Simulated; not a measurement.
Start from `C[O][Al]([NH2])[SiH3]` and change one atom or group to get `C[O][Al]([NH2])[O]C`.

PBE0-D4/def2-TZVP geometries, multiplicity 1. Each molecule was computed in one conformer, which needn't be the lowest.

```tsv
property	`C[O][Al]([NH2])[SiH3]`
size of the dipole moment (B3LYP/def2-TZVPP) / D	0.65
HOMO–LUMO gap (ωB97M-V/def2-TZVPP) / eV	10.70
HOMO energy (ωB97M-V/def2-TZVPP) / eV	-9.63
LUMO energy (PBE/def2-TZVPP) / eV	-1.36
HOMO–LUMO gap (PBE0/def2-TZVPP) / eV	6.77
HOMO–LUMO gap (B3LYP/def2-TZVPP) / eV	6.36
```

(1) Give the same properties after the change, and the shifts. (Best estimate.)

Results:

(1) The calculation gave: 
```tsv
property	`C[O][Al]([NH2])[O]C`	shift
size of the dipole moment (B3LYP/def2-TZVPP) / D	0.64	-0.01
HOMO–LUMO gap (ωB97M-V/def2-TZVPP) / eV	11.10	0.40
HOMO energy (ωB97M-V/def2-TZVPP) / eV	-9.52	0.11
LUMO energy (PBE/def2-TZVPP) / eV	-0.80	0.56
HOMO–LUMO gap (PBE0/def2-TZVPP) / eV	7.19	0.42
HOMO–LUMO gap (B3LYP/def2-TZVPP) / eV	6.62	0.26
```

With PBE0 the HOMO rises by 0.26 eV and the LUMO rises by 0.68 eV, so the gap widens by about 0.42 eV. PBE moves the HOMO by 0.28 eV and ωB97M-V by 0.11 eV. Dipoles are sizes alone; their direction can turn.

B3LYP here is the variant with VWN-RPA as its local correlation; programs differ in this.

Positive LUMOs are unbound, so they and the gaps depend on the basis.

Wall-clock times of runs on species here (13 to 14 atoms): PBE0-D4/def2-TZVPP single point (2 runs), 4.1 to 4.6 s each; B97M-V/def2-TZVPP single point, 14 s; wB97M-V/def2-TZVPP single point (2 runs), 15 to 19 s each; PBE0-D4/def2-TZVP relaxation (2 runs), 35 s to 2 min each; PBE0-D4/def2-TZVP vibrational analysis, 5.1 min. They ran on 4 threads of Arm Neoverse V1 or Arm Neoverse V2. The hosts were shared with other jobs. The program was a development build.
